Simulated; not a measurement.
The astatine ion At73+, 12 electrons, occupied as [Ne] 3s2.

All-electron calculation, Dirac Kohn-Sham, exchange-only PBE, spin-unpolarised, spherical densities, finite nucleus; Fermi nuclear charge, rms radius 5.5391 fm. Program: a radial shooting solver on a logarithmic mesh with Libxc functionals.

Energy parts (Ry):
total: -31722.7412
kinetic: 39184.1392
electron-nucleus: -72841.0827
Hartree: 2287.2987
exchange: -353.0964

Orbitals (lengths in bohr, moments of r in powers of bohr; r(90%) holds 90 % of the orbital's charge):
orbital  occ.  eigenvalue (Ry)  <1/r>      <r>  r(90%)
1s1/2       2        -7541.617  107.2  0.01528  0.0281
2s1/2       2        -1755.821  27.06  0.06276  0.0985
2p1/2       2        -1715.092  26.96  0.05120  0.0857
2p3/2       4        -1518.179  21.11  0.06015  0.0974
3s1/2       2        -720.0461  10.85   0.1522   0.223

The highest occupied level is 3s1/2 at -9796.7 eV. Summed over all electrons, <r^2> = 0.08738 bohr^2, which gives a Langevin (diamagnetic) susceptibility term of -0.0692 x 10^-6 cm^3/mol. For comparison, the ionisation energy in NIST's Atomic Spectra Database is 9830 eV (theoretical). In exact Kohn-Sham theory the highest level is minus the ionisation energy, but local and semilocal functionals leave it too shallow, through self-interaction and a potential that decays too fast; potentials with the right tail come closer.

Timing: the calculation behind this took 0.04 s on one thread (processor not recorded).
